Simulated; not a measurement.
Isomers of CH₇FGeSi, relaxed with PBE0-D4/def2-TZVP; electronic energies, one conformer each and not always the lowest. Functionals use def2-TZVPP; CBS adds triple-zeta CCSD(T) − MP2 to the MP2 limit of def2-TZVPP and def2-QZVPP.

Outer-core shells of Ge are correlated without core-valence functions. Scalar relativity is left out up to krypton. Spin–orbit coupling is left out.

Problem. Order them by energy at frozen-core CCSD(T)/CBS, lowest first. (Estimate.)
A. `C[SiH](F)[GeH3]`
B. `F[CH]([SiH3])[GeH3]`
C. `C[SiH2][GeH2][F]`
D. `F[SiH2][CH2][GeH3]`
E. `[F][GeH2][CH2][SiH3]`

Solution. A (0.0 kcal/mol), D (3.8 kcal/mol), C (19.6 kcal/mol), E (22.2 kcal/mol), B (68.4 kcal/mol).

Problem. How do r2SCAN-D4, PBE0-D4, B3LYP, MP2/CBS(def2) place them (kcal/mol, against `C[SiH](F)[GeH3]`)? (An estimate is asked.)

Solution. The program gave:
```
                isomer  r2SCAN-D4  PBE0-D4  B3LYP  MP2/CBS(def2)
`[F][GeH2][CH2][SiH3]`       23.6     23.6   23.4           21.5
    `C[SiH2][GeH2][F]`       18.8     18.2   18.1           19.9
  `F[SiH2][CH2][GeH3]`        6.2      6.5    6.1            2.6
 `F[CH]([SiH3])[GeH3]`       68.7     67.8   67.3           70.7
```

B3LYP here is the variant with VWN-RPA as its local correlation; programs differ in this.

Wall times of runs on species here (11 atoms): PBE0-D4/def2-TZVPP single point (5 runs), 1.9 to 3.6 s each; PBE0-D4/def2-TZVP vibrational analysis (3 runs), 2.2 to 3 min each. They ran on 4 threads of various Arm Neoverse and Intel Xeon processors (where recorded). Some hosts were shared, so the times are rough. The program was a development build.
